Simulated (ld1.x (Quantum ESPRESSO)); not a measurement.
## Pseudopotential generation for Cu (Z = 29): TM, PBEsol, scalar-relativistic.

ld1.x (Quantum ESPRESSO) 7.5 was run on this input:

```
&input
   title='Cu', zed=29., rel=1, dft='PBESOL', iswitch=3,
   config='[Ar] 3d10 4s1 4p0',
   nld=3, rlderiv=1.30, eminld=-10.0, emaxld=5.0, deld=0.04
 /
 &inputp
   pseudotype=2, tm=.true., lloc=-1, rcloc=0.75,
   nlcc=.true., rcore=0.55,
   file_pseudopw='Cu.UPF', file_wfcaegen='ae.wfc', file_wfcncgen='nc.wfc', file_beta='beta', file_chi='chi'
 /
3
3S  1  0   2.00   0.00  0.70  0.70  0.0
3P  2  1   6.00   0.00  0.65  0.65  0.0
3D  3  2  10.00   0.00  1.20  1.20  0.0
 &test
   configts(1)='3s2 3p6 3d10 4s1 4p0'
 /
```

Command:

```bash
ld1.x < Cu.in > Cu.out
```

The program printed (shortened: banner, matrices, multipoles, cross overlaps and the repeated all-electron block are left out):

```
Program LD1 v.7.5
     --------------------------- All-electron run ----------------------------

     Cu
     scalar relativistic calculation

     atomic number is 29.00
     dft =PBESOL   lsd =0 sic =0 latt =0  beta=0.20 tr2=1.0E-14
     Exchange-correlation= PBESOL
                           (   1   4  10   8   0   0   0)
     mesh =1199 r(mesh) = 100.25372 a.u. xmin = -7.00 dx = 0.01250
     1 Ry =  13.60569312 eV, c = 137.03599908

     n l     nl                  e(Ry)          e(Ha)          e(eV)
     1 0     1S 1( 2.00)      -649.9468      -324.9734     -8842.9766
     2 0     2S 1( 2.00)       -78.0149       -39.0075     -1061.4470
     2 1     2P 1( 6.00)       -67.3559       -33.6780      -916.4237
     3 0     3S 1( 2.00)        -8.4085        -4.2043      -114.4036
     3 1     3P 1( 6.00)        -5.2918        -2.6459       -71.9983
     3 2     3D 1(10.00)        -0.3718        -0.1859        -5.0588
     4 0     4S 1( 1.00)        -0.3387        -0.1693        -4.6077
     4 1     4P 1( 0.00)        -0.0467        -0.0234        -0.6357

     final scf error:  5.4E-16 reached in  26 iterations

     Etot =   -3306.982469 Ry,   -1653.491235 Ha,  -44993.788637 eV

     Ekin =    3355.815935 Ry,    1677.907968 Ha,   45658.201794 eV
     Encl =   -7965.901212 Ry,   -3982.950606 Ha, -108381.607342 eV
     Eh   =    1435.403959 Ry,     717.701980 Ha,   19529.665780 eV
     Exc  =    -132.301152 Ry,     -66.150576 Ha,   -1800.048868 eV

     normalization and overlap integrals

     s(1S/1S) =  1.000000  <r> =   0.0522  <r2> =    0.0037  r(max) =   0.0341
     s(2S/2S) =  1.000000  <r> =   0.2354  <r2> =    0.0654  r(max) =   0.1960
     s(2P/2P) =  1.000000  <r> =   0.2065  <r2> =    0.0523  r(max) =   0.1585
     s(3S/3S) =  1.000000  <r> =   0.7125  <r2> =    0.5874  r(max) =   0.6112
     s(3P/3P) =  1.000000  <r> =   0.7499  <r2> =    0.6661  r(max) =   0.6189
     s(3D/3D) =  1.000000  <r> =   1.0471  <r2> =    1.5726  r(max) =   0.6036
     s(4S/4S) =  1.000000  <r> =   2.9162  <r2> =   10.0616  r(max) =   2.2710
     s(4P/4P) =  1.000000  <r> =   5.1813  <r2> =   33.7497  r(max) =   3.5616

     ------------------------ End of All-electron run ------------------------

     --------------------- Generating NC pseudopotential ---------------------

      Generating local potential from pseudized AE potential:
      Matching radius rcloc =   0.7500

      Local pseudo, rcloc= 0.747 Estimated cut-off energy=    44.56 Ry

      Computing core charge for nlcc:

       r > 0.55 : true rho core
       r < 0.55 : rho core = a sin(br)/r    a=   3.83  b=   5.07

      Integrated core pseudo-charge :   1.47

      Wfc   3S  rcut= 0.693  Using Troullier-Martins method

      Wfc   3P  rcut= 0.643  Using Troullier-Martins method

      Wfc   3D  rcut= 1.200  Using Troullier-Martins method

     ------------------- End of pseudopotential generation -------------------

     Computing logarithmic derivative in   1.30209
     Computing logarithmic derivative in   1.30209
     Computing the partial wave expansion
     R is outside the sphere for l=    0 j= 0.00
     R is outside the sphere for l=    1 j= 0.00
     R is outside the sphere for l=    2 j= 0.00

     ---------------------- Testing the pseudopotential ----------------------

     Cu
     scalar relativistic calculation

     atomic number is 29.00   valence charge is 19.00
     dft =PBESOL   lsd =0 sic =0 latt =0  beta=0.20 tr2=1.0E-14
     mesh =1199 r(mesh) = 100.25372 xmin = -7.00 dx = 0.01250

     n l     nl             e AE (Ry)        e PS (Ry)    De AE-PS (Ry)
     1 0     3S   1( 2.00)       -8.40851       -8.40887        0.00036
     2 1     3P   1( 6.00)       -5.29178       -5.29198        0.00020
     3 2     3D   1(10.00)       -0.37181       -0.37182        0.00001
     2 0     4S   1( 1.00)       -0.33866       -0.34511        0.00645  !
     3 1     4P   1( 0.00)       -0.04672       -0.04700        0.00028

     eps = 8.7E-15  iter = 18

     Etot =   -3306.982469 Ry,   -1653.491235 Ha,  -44993.788637 eV
     Etotps =  -390.406553 Ry,    -195.203277 Ha,   -5311.751756 eV

     Ekin =     221.576571 Ry,     110.788286 Ha,    3014.702832 eV
     Encl =    -926.392087 Ry,    -463.196044 Ha,  -12604.206450 eV
     Ehrt =     347.674729 Ry,     173.837364 Ha,    4730.355669 eV
     Ecxc =     -39.320716 Ry,     -19.660358 Ha,    -534.985598 eV
     (Ecc =      -1.012292 Ry,      -0.506146 Ha,     -13.772939 eV)
     Epseu=       6.054950 Ry,       3.027475 Ha,      82.381790 eV

     ---------------------- End of pseudopotential test ----------------------
```

ld1.x takes every shell without a wave as core, so the model core holds the 4s electrons as well and exchange and correlation see them twice. This cancels in the reference configuration, but the file is broken for other ones, and its errors say nothing about a proper core correction.

Generation and configuration tests took about 1.5 s on one core of a shared server CPU.
